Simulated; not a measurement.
All-electron atom: Am4+ in [Rn] 5f5. All-electron calculation, Dirac Kohn-Sham, exchange-only B88, spin-unpolarised, spherical densities, point nucleus; open shells are shared between the two j in proportion to 2j + 1. Program: a radial shooting solver on a logarithmic mesh with Libxc functionals.

Normalised radial functions P(r) = r R(r) (large component), r in bohr:

| r | 5d5/2 | 6p3/2 | 6d5/2 |
|---|---|---|---|
| 0.001131 | 0.0000 | 0.0018 | 0.0000 |
| 0.001771 | 0.0001 | 0.0041 | 0.0000 |
| 0.002794 | 0.0003 | 0.0091 | 0.0001 |
| 0.004408 | 0.0012 | 0.0197 | 0.0004 |
| 0.006955 | 0.0041 | 0.0408 | 0.0014 |
| 0.01089 | 0.0136 | 0.0773 | 0.0046 |
| 0.01717 | 0.0423 | 0.1303 | 0.0144 |
| 0.0271 | 0.1179 | 0.1730 | 0.0401 |
| 0.04275 | 0.2749 | 0.1308 | 0.0933 |
| 0.06692 | 0.4703 | -0.0587 | 0.1592 |
| 0.1056 | 0.4389 | -0.2384 | 0.1466 |
| 0.1666 | -0.1601 | -0.0061 | -0.0591 |
| 0.2628 | -0.7239 | 0.3351 | -0.2403 |
| 0.4146 | 0.0269 | -0.1314 | 0.0428 |
| 0.649 | 1.1857 | -0.4586 | 0.3722 |
| 1.024 | 0.9835 | 0.4151 | -0.0323 |
| 1.616 | 0.2597 | 0.9145 | -0.6697 |
| 2.549 | 0.0194 | 0.4309 | -0.6671 |
| 3.99 | 0.0003 | 0.0583 | -0.2404 |
| 6.294 | 0.0000 | 0.0013 | -0.0223 |

5d5/2: eigenvalue -149.42 eV, 2 radial nodes at r = 0.152, 0.411 bohr, <r> = 0.832 bohr, 90 % of the charge inside 1.21 bohr. 6p3/2: eigenvalue -57.690 eV, 4 radial nodes at r = 0.0598, 0.168, 0.382, 0.857 bohr, <r> = 1.70 bohr, 90 % of the charge inside 2.42 bohr. 6d5/2 (empty): eigenvalue -32.354 eV, 3 radial nodes at r = 0.151, 0.398, 1.00 bohr, <r> = 2.29 bohr, 90 % of the charge inside 3.33 bohr.

Cost: the run behind this needed 0.32 s on one thread (processor not recorded).
